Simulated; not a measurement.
Reaction (formal exchange of groups at the Si–Al bond): `N[SiH](Cl)[AlH][OH]` + `O=CC(O)F` → `N[Si@@H](Cl)[C@H](O)F` + `O=[CH][AlH][OH]`

Gas-phase electronic energies from the program, PBE0-D4/def2-TZVP geometries. CCSD(T)/CBS adds triple-zeta CCSD(T) − MP2 to the extrapolated MP2 energy (def2 sets, frozen cores). DFT in def2-TZVPP. B3LYP here is the variant with VWN-RPA as its local correlation; programs differ in this. Each species was taken in one conformer, which may not be the lowest.

Q: Is it downhill or uphill in electronic energy at CCSD(T)/CBS, and by how much? (Estimate.)

A: The calculation gave: Uphill: ΔE = +8.2 kcal/mol.

Q: What do these levels give: r2SCAN-D4, PBE0-D4, B3LYP-D4, ωB97X-V, PBE, PBE0, MP2/def2-TZVPP, CCSD/def2-TZVPP, CCSD(T)/def2-TZVPP, HF/def2-QZVPP, HF/CBS(def2), MP2/CBS(def2)? (Best estimate.)

A: the program gave: r2SCAN-D4 9.7, PBE0-D4 11.5, B3LYP-D4 7.9, ωB97X-V 9.1, PBE 11.1, PBE0 11.6, MP2/def2-TZVPP 8.2, CCSD/def2-TZVPP 8.8, CCSD(T)/def2-TZVPP 9.0, HF/def2-QZVPP 8.7, HF/CBS(def2) 8.6, MP2/CBS(def2) 7.5 kcal/mol.

Largest T1 diagnostic among the species: 0.015.

Wall times of runs on species here (7 to 11 atoms): PBE0-D4/def2-TZVPP single point (4 runs), 2.3 to 3.9 s each; CCSD(T)/def2-TZVPP single point (4 runs), 39 s to 5.7 min each. They ran on 2 to 4 threads of various Arm Neoverse and Intel Xeon processors. The hosts were shared, and the program was a development build.
